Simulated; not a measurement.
The first iterations of a band of CH₄Cl₂Si (8 atoms, charge 0, multiplicity 1).

All numbers below come from RKS PBE-D4/def2-SVP.

* movable images: 4
* climbing image: no
* spring: 5.0 eV/Å²
* optimiser: quadratic models (default)
* start path: through a guess of the saddle point
* force threshold: 0.03 eV/Å
* iteration limit: 60
* end points: relaxed

Initial state:

```xyz
8
Properties=species:S:1:pos:R:3
Si 0.077 0.017 0.220
H -0.231 -0.161 1.674
Cl 2.137 0.217 0.030
C -0.765 1.498 -0.545
H -1.866 1.385 -0.489
H -0.473 2.425 -0.010
H -0.473 1.598 -1.609
Cl -0.529 -1.707 -0.771
```

Final state:

```xyz
8
Properties=species:S:1:pos:R:3
Si -0.657 -0.112 0.437
H 1.106 -0.117 1.353
Cl 2.258 0.293 0.720
C -0.919 1.466 -0.589
H -2.000 1.553 -0.840
H -0.619 2.366 -0.014
H -0.358 1.432 -1.546
Cl -0.935 -1.608 -1.022
```

| iteration | highest image above the first end (eV) | largest band force component (eV/Å) |
| --- | --- | --- |
| 1 | 2.851 | 3.425 |
| 2 | 2.685 | 1.137 |

Does the band converge within its limit, and where does its top end?

The run converged. It ended after 7 iterations with the highest image 2.665 eV above the first end. The highest image is an end point: on this band no image between the ends rises above it. The orbitals stay closed-shell, which can raise the energy where a bond breaks towards radicals; this wasn't checked here.

Run time: 47 s on 2 threads of Arm Neoverse V2, on a shared host, peak memory 0.13 GiB.
